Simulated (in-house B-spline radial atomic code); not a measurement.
## RPA and G0W0 on LDA VWN5: Cn6+

Configuration [Rn] 5f14 6d5 7s1, highest spin, mean-field start LDA VWN5. Computed with a B-spline radial code for spherical atoms: all electrons, scalar-relativistic (spin-free one-electron X2C), finite nucleus, each spin shell either full or empty, empty states to l = 9 with an (l + 1/2)⁻⁴ tail; G0W0 by contour deformation at full frequency.

The configuration is carried over from the isoelectronic series.

Without the two-electron picture change, the correlation of inner shells comes somewhat too large for so heavy an element.

Command:
```bash
python run_gw.py task.json out
```
Settings (radii: box in bohr, nucleus in fm):
```
Z                        112
electrons                106
configuration            [Rn] 5f14 6d5 7s1
hamiltonian              x2c
method                   lda,vwn
lmax                     9
rms_radius               6.07159
spin_polarised           True
box_radius               9.29
intervals                65
ion_configuration        [Rn] 5f14 6d5
```

Cost of the run: 43 s on 1 thread of Arm Neoverse N1, on a shared host.

Energies (hartree):

```csv
term,value
mean-field total,-46990.21490
Hartree-Fock functional on these orbitals,-47001.25666
direct second order,-11.818
second-order exchange,2.8495
SOSEX correction,2.7131
```

Task: What is the RPA correlation energy, and what remains with SOSEX?

Result: RPA gives -10.494 hartree (-2.69 eV per electron); RPA + SOSEX gives -7.7809, and the second-order doubles -8.9686 hartree (no singles). SOSEX takes back 26 % of the RPA value.

Quasi-particle levels (eV):

| level | occupied | mean field | Σx - vxc | Σc | QP weight | G0W0 |
| --- | --- | --- | --- | --- | --- | --- |
| 7s up | yes | -75.71 | -4.30 | ? | ? | ? |
| 6d up | yes | -83.73 | -7.66 | -0.51 | 0.962 | -91.90 |
| 6p down | yes | -140.74 | -9.16 | -0.31 | 0.949 | -150.20 |
| 6d down | no | -79.55 | 10.29 | -3.55 | 0.961 | -72.81 |

G0W0 = mean field + (Σx - vxc) + Σc, with Σc (partial-wave tail included) taken at the quasi-particle energy. Only the outer levels were computed. Levels of low weight are left out.

Task: Where does G0W0 put 7s up?

Result: At -81.78 eV, with Σc = -1.77 eV and a quasi-particle weight of 0.972.

Task: What does it cost to remove one electron (to [Rn] 5f14 6d5) by differences of total energies, each species on its own start (correlation terms add to the Hartree-Fock functional)?

Result: LDA VWN5 81.35 eV, Hartree-Fock functional 79.59 eV, + RPA 81.50 eV, + RPA + SOSEX 80.94 eV, + second order 82.12 eV.
